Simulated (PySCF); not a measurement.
Isomers of C7H12OSSi, mass 172.038 u with the commonest isotopes. Method: PBE0/pcSseg-1 in PySCF (dipole) on a GFN2-xTB geometry, gas phase. One conformer each, none proved a minimum here; rigid rotors.

**Question.** Order these by rotational constant C, largest first.
A. `[CH2:1]=[CH:2][CH2:3][C@@H:4]1[CH2:5][S:6][Si@H:7]([OH:8])[C:9]1=[CH2:10]` with C1–C2–C3–C4 116°, C2–C3–C4–C5 -66°, S6–Si7–O8–H -38°, C3–C4–C5–S6 -72°, C4–C5–S6–Si7 -39°, C5–S6–Si7–O8 140°, S6–Si7–C9–C10 -175°
B. `[CH2:1]=[C:2]([CH3:3])/[CH:4]=[CH:5]/[Si@H:6]1[O:7][CH2:8][CH2:9][S:10]1` with C1–C2–C4–C5 -178°, C4–C5–Si6–O7 9°, C5–Si6–O7–C8 113°, Si6–O7–C8–C9 30°, O7–C8–C9–S10 -44°, C8–C9–S10–Si6 34°
C. `[CH:1](=[CH:2]\[Si@H:3]1[O:4][CH2:5][CH2:6][S:7]1)/[CH:8]1[CH2:9][CH2:10]1` with C1–C2–Si3–O4 131°, C2–C1–C8–C9 -146°, C2–Si3–O4–C5 115°, Si3–O4–C5–C6 28°, O4–C5–C6–S7 -44°, C5–C6–S7–Si3 35°
D. `[CH3:1][Si:2]([CH3:3])([CH3:4])[O:5][c:6]1[cH:7][cH:8][s:9][cH:10]1` with Si2–O5–C6–C7 0°
E. `[CH3:1][CH2:2][C:3]1=[C:4]([S:5][CH3:6])[SiH2:7][CH:8]=[CH:9][O:10]1` with C1–C2–C3–C4 86°, C3–C4–S5–C6 150°
F. `[CH2:1]=[C:2]([SiH2:3][O:4][C:5]([CH3:6])=[S:7])[CH:8]1[CH2:9][CH2:10]1` with C1–C2–Si3–O4 -3°, C2–Si3–O4–C5 -179°, Si3–O4–C5–C6 179°, C1–C2–C8–C9 -28°
G. `[CH2:1]=[CH:2][Si:3]1([S:4][CH2:5][C:6]([CH3:7])=[O:8])[CH2:9][CH2:10]1` with C1–C2–Si3–S4 -10°, C2–Si3–S4–C5 -64°, Si3–S4–C5–C6 -47°, S4–C5–C6–C7 -114°
H. `[CH2:1]=[C:2]([CH3:3])[C@@H:4]1[CH2:5][S:6][Si@@H:7]([OH:8])[C:9]1=[CH2:10]` with C1–C2–C4–C5 21°, S6–Si7–O8–H 41°, C2–C4–C5–S6 -80°, C4–C5–S6–Si7 -19°, C5–S6–Si7–O8 -126°, S6–Si7–C9–C10 -151°

**Answer.** G (717.9 MHz), H (670.1 MHz), A (605.9 MHz), E (564.1 MHz), D (471.2 MHz), B (412.1 MHz), F (382.0 MHz), C (355.3 MHz).

**Question.** Order these by out-of-plane moment Σ m c² = (Ia + Ib − Ic)/2, smallest first.
A. `[CH2:1]=[CH:2][CH2:3][C@@H:4]1[CH2:5][S:6][Si@H:7]([OH:8])[C:9]1=[CH2:10]` with C1–C2–C3–C4 116°, C2–C3–C4–C5 -66°, S6–Si7–O8–H -38°, C3–C4–C5–S6 -72°, C4–C5–S6–Si7 -39°, C5–S6–Si7–O8 140°, S6–Si7–C9–C10 -175°
B. `[CH2:1]=[CH:2][Si:3]1([S:4][CH2:5][C:6]([CH3:7])=[O:8])[CH2:9][CH2:10]1` with C1–C2–Si3–S4 -10°, C2–Si3–S4–C5 -64°, Si3–S4–C5–C6 -47°, S4–C5–C6–C7 -114°
C. `[CH3:1][Si:2]([CH3:3])([CH3:4])[O:5][c:6]1[cH:7][cH:8][s:9][cH:10]1` with Si2–O5–C6–C7 0°
D. `[CH2:1]=[C:2]([CH3:3])[C@@H:4]1[CH2:5][S:6][Si@@H:7]([OH:8])[C:9]1=[CH2:10]` with C1–C2–C4–C5 21°, S6–Si7–O8–H 41°, C2–C4–C5–S6 -80°, C4–C5–S6–Si7 -19°, C5–S6–Si7–O8 -126°, S6–Si7–C9–C10 -151°
E. `[CH2:1]=[C:2]([CH3:3])/[CH:4]=[CH:5]/[Si@H:6]1[O:7][CH2:8][CH2:9][S:10]1` with C1–C2–C4–C5 -178°, C4–C5–Si6–O7 9°, C5–Si6–O7–C8 113°, Si6–O7–C8–C9 30°, O7–C8–C9–S10 -44°, C8–C9–S10–Si6 34°
F. `[CH:1](=[CH:2]\[Si@H:3]1[O:4][CH2:5][CH2:6][S:7]1)/[CH:8]1[CH2:9][CH2:10]1` with C1–C2–Si3–O4 131°, C2–C1–C8–C9 -146°, C2–Si3–O4–C5 115°, Si3–O4–C5–C6 28°, O4–C5–C6–S7 -44°, C5–C6–S7–Si3 35°
G. `[CH3:1][CH2:2][C:3]1=[C:4]([S:5][CH3:6])[SiH2:7][CH:8]=[CH:9][O:10]1` with C1–C2–C3–C4 86°, C3–C4–S5–C6 150°
H. `[CH2:1]=[C:2]([SiH2:3][O:4][C:5]([CH3:6])=[S:7])[CH:8]1[CH2:9][CH2:10]1` with C1–C2–Si3–O4 -3°, C2–Si3–O4–C5 -179°, Si3–O4–C5–C6 179°, C1–C2–C8–C9 -28°

**Answer.** H (21.34 u·Å²), G (33.81 u·Å²), F (34.70 u·Å²), E (59.70 u·Å²), C (82.49 u·Å²), D (98.85 u·Å²), A (106.92 u·Å²), B (157.64 u·Å²).

**Question.** Order these by rotational constant A, smallest first.
A. `[CH2:1]=[CH:2][CH2:3][C@@H:4]1[CH2:5][S:6][Si@H:7]([OH:8])[C:9]1=[CH2:10]` with C1–C2–C3–C4 116°, C2–C3–C4–C5 -66°, S6–Si7–O8–H -38°, C3–C4–C5–S6 -72°, C4–C5–S6–Si7 -39°, C5–S6–Si7–O8 140°, S6–Si7–C9–C10 -175°
B. `[CH3:1][Si:2]([CH3:3])([CH3:4])[O:5][c:6]1[cH:7][cH:8][s:9][cH:10]1` with Si2–O5–C6–C7 0°
C. `[CH2:1]=[C:2]([SiH2:3][O:4][C:5]([CH3:6])=[S:7])[CH:8]1[CH2:9][CH2:10]1` with C1–C2–Si3–O4 -3°, C2–Si3–O4–C5 -179°, Si3–O4–C5–C6 179°, C1–C2–C8–C9 -28°
D. `[CH3:1][CH2:2][C:3]1=[C:4]([S:5][CH3:6])[SiH2:7][CH:8]=[CH:9][O:10]1` with C1–C2–C3–C4 86°, C3–C4–S5–C6 150°
E. `[CH2:1]=[C:2]([CH3:3])[C@@H:4]1[CH2:5][S:6][Si@@H:7]([OH:8])[C:9]1=[CH2:10]` with C1–C2–C4–C5 21°, S6–Si7–O8–H 41°, C2–C4–C5–S6 -80°, C4–C5–S6–Si7 -19°, C5–S6–Si7–O8 -126°, S6–Si7–C9–C10 -151°
F. `[CH:1](=[CH:2]\[Si@H:3]1[O:4][CH2:5][CH2:6][S:7]1)/[CH:8]1[CH2:9][CH2:10]1` with C1–C2–Si3–O4 131°, C2–C1–C8–C9 -146°, C2–Si3–O4–C5 115°, Si3–O4–C5–C6 28°, O4–C5–C6–S7 -44°, C5–C6–S7–Si3 35°
G. `[CH2:1]=[CH:2][Si:3]1([S:4][CH2:5][C:6]([CH3:7])=[O:8])[CH2:9][CH2:10]1` with C1–C2–Si3–S4 -10°, C2–Si3–S4–C5 -64°, Si3–S4–C5–C6 -47°, S4–C5–C6–C7 -114°

**Answer.** D (1121 MHz), G (1269 MHz), E (1395 MHz), A (1423 MHz), B (2172 MHz), C (2543 MHz), F (2925 MHz).

```json
{"SMILES": "C=CC[C@@H]1CS[Si@H](O)C1=C", "point group": "C1", "Ia (u·Å²)": "355.15", "Ib (u·Å²)": "692.73", "Ic (u·Å²)": "834.04", "κ": "-0.70", "μa (D)": "1.47", "μb (D)": "1.88", "μc (D)": "0.19"}
{"SMILES": "C[Si](C)(C)Oc1ccsc1", "point group": "Cs", "Ia (u·Å²)": "232.63", "Ib (u·Å²)": "1004.93", "Ic (u·Å²)": "1072.56", "κ": "-0.96", "μa (D)": "1.19", "μb (D)": "1.15", "μc (D)": "0.00"}
{"SMILES": "CCC1=C(SC)[SiH2]C=CO1", "point group": "C1", "Ia (u·Å²)": "450.78", "Ib (u·Å²)": "512.68", "Ic (u·Å²)": "895.85", "κ": "0.51", "μa (D)": "0.26", "μb (D)": "0.63", "μc (D)": "0.46"}
{"SMILES": "C=C(C)[C@@H]1CS[Si@@H](O)C1=C", "point group": "C1", "Ia (u·Å²)": "362.36", "Ib (u·Å²)": "589.54", "Ic (u·Å²)": "754.21", "κ": "-0.48", "μa (D)": "1.30", "μb (D)": "1.53", "μc (D)": "1.83"}
{"SMILES": "C=C([SiH2]OC(C)=S)C1CC1", "point group": "C1", "Ia (u·Å²)": "198.71", "Ib (u·Å²)": "1167.06", "Ic (u·Å²)": "1323.10", "κ": "-0.95", "μa (D)": "1.79", "μb (D)": "1.91", "μc (D)": "0.11"}
{"SMILES": "C(=C\\[Si@H]1OCCS1)/C1CC1", "point group": "C1", "Ia (u·Å²)": "172.81", "Ib (u·Å²)": "1318.85", "Ic (u·Å²)": "1422.25", "κ": "-0.98", "μa (D)": "1.11", "μb (D)": "0.81", "μc (D)": "0.33"}
{"SMILES": "C=C(C)/C=C/[Si@H]1OCCS1", "point group": "C1", "Ia (u·Å²)": "232.71", "Ib (u·Å²)": "1113.02", "Ic (u·Å²)": "1226.32", "κ": "-0.95", "μa (D)": "0.69", "μb (D)": "1.01", "μc (D)": "0.41"}
{"SMILES": "C=C[Si]1(SCC(C)=O)CC1", "point group": "C1", "Ia (u·Å²)": "398.17", "Ib (u·Å²)": "621.11", "Ic (u·Å²)": "704.00", "κ": "-0.65", "μa (D)": "3.22", "μb (D)": "1.09", "μc (D)": "0.61"}
```

Time and hardware: 8 timed runs behind this (PBE0/pcSseg-1 NMR shielding; inputs of 22 atoms) needed 49 s to 3.3 min of wall time each (median 2.4 min), on one thread of various Arm Neoverse and Intel Xeon processors (where recorded). Some hosts were shared with other jobs.
